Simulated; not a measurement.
H, 1 electrons, occupied as 1s1 (the NIST ground configuration).

Method: scalar-relativistic Kohn-Sham, exchange-only r2SCAN, spin-polarised, spherical densities, finite nucleus; open shells are filled with parallel spins first; meta-GGA in the generalised Kohn-Sham scheme; Gaussian nuclear charge, rms radius 0.8783 fm; computed with a radial shooting solver on a logarithmic mesh with Libxc functionals.

Energy parts (eV):
part               energy
total             -13.611
kinetic            13.611
electron-nucleus  -27.212
Hartree             8.445
exchange           -8.455

Orbitals (lengths in bohr, moments of r in powers of bohr; r(max) is where P^2 peaks; r(90%) holds 90 % of the orbital's charge):
| orbital | occ. | eigenvalue (eV) | r(90%) | r(max) | <r> |
|---|---|---|---|---|---|
| 1s up | 1 | -8.0259 | 2.71 | 0.9863 | 1.517 |

The highest occupied level is 1s up at -8.026 eV. The electron density at the nucleus is 0.3264 e/bohr^3 (large components only). The density falls to 0.001 e/bohr^3 at r = 2.90 bohr. Spin moment in Bohr magnetons: 1. The spin density at the nucleus is 0.3264 e/bohr^3 (1s 0.3264). For comparison, the ionisation energy in NIST's Atomic Spectra Database is 13.598 eV (theoretical). In exact Kohn-Sham theory the highest level is minus the ionisation energy, but local and semilocal functionals leave it too shallow, through self-interaction and a potential that decays too fast; potentials with the right tail come closer.

The run behind this took 0.06 s on one thread (processor not recorded).
